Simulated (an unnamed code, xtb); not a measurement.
PBE against PBE0 for Si(Vi)(OMe)3, multiplicity 1. Each level is taken at its own relaxed geometries (xtb for GFN2-xTB; the unnamed code for the rest; where no basis is named, def2-SVP; DFT functionals carry a dispersion term only where D3 is named).

The structure compared is the lowest at PBE0 among those that both levels reach and that pass the checks made (modes over 15 cm⁻¹, clear bonding, no singlet with degenerate open orbitals and, where defined, T1 under 0.022 for singlets or 0.03 for open shells and <S²> within 0.1 of the pure value). Its geometry at PBE:

```xyz
21

C      1.1573    -0.9288    -2.5287
C      0.3325    -1.2162    -1.5006
Si     0.1563    -0.1412     0.0098
O     -1.4506     0.2619     0.2765
C     -2.3233     0.8138    -0.6897
O      1.1504     1.1705    -0.2475
C      1.5228     2.1082     0.7476
O      0.6437    -0.8503     1.4375
C     -0.1246    -1.6981     2.2686
H      1.7805    -0.0184    -2.5197
H      1.2482    -1.5849    -3.4124
H     -0.2729    -2.1413    -1.5555
H     -3.3679     0.7158    -0.3268
H     -2.1197     1.8956    -0.8597
H     -2.2513     0.2982    -1.6753
H      1.8315     1.6074     1.6913
H      0.6907     2.8094     0.9846
H      2.3782     2.7055     0.3695
H     -1.1924    -1.3901     2.3062
H      0.2881    -1.6597     3.2986
H     -0.0780    -2.7572     1.9255
```
Charge 0, spin multiplicity 1.

```tsv
quantity	GFN2-xTB	PBE	PBE0
mean C–C bond (Å)	1.323	1.349	…
mean C–H bond (Å)	1.089	1.110	…
mean C–Si bond (Å)	1.885	1.862	…
mean O–C bond (Å)	1.402	1.415	…
mean O–Si bond (Å)	1.629	1.670	…
highest mode (cm⁻¹)	3125	3150	…
harmonic zero-point energy (kcal/mol)	103.99	103.82	…
```

Estimate the withheld PBE0 values from the levels shown.


- mean C–C bond (Å), PBE0: 1.339
- mean C–H bond (Å), PBE0: 1.102
- mean C–Si bond (Å), PBE0: 1.852
- mean O–C bond (Å), PBE0: 1.401
- mean O–Si bond (Å), PBE0: 1.652
- highest mode (cm⁻¹), PBE0: 3245
- harmonic zero-point energy (kcal/mol), PBE0: 107.62

PBE − PBE0: mean C–C bond (Å) +0.011; mean C–H bond (Å) +0.009; mean C–Si bond (Å) +0.010; mean O–C bond (Å) +0.014; mean O–Si bond (Å) +0.018; highest mode (cm⁻¹) -95; harmonic zero-point energy (kcal/mol) -3.80.

The ab initio and DFT runs are restricted. PBE started from a stationary point reached with GFN2-xTB; PBE0 started from a stationary point reached with GFN2-xTB. Only some starts were tried; other isomers or loose complexes may lie lower. Modes are matched by rank, not by symmetry. 

PBE0 is itself an approximate functional, so these are differences between two approximations. Differences are taken before rounding.
Bonds are judged by distance (1.2 times the sum of covalent radii, 1.32 for bridging hydrogen, 1.5 where pieces are held stiffly; atoms across a flat four-ring of two O, N, S or halogen bridges, and doubly bridged s-block atoms, are not joined).
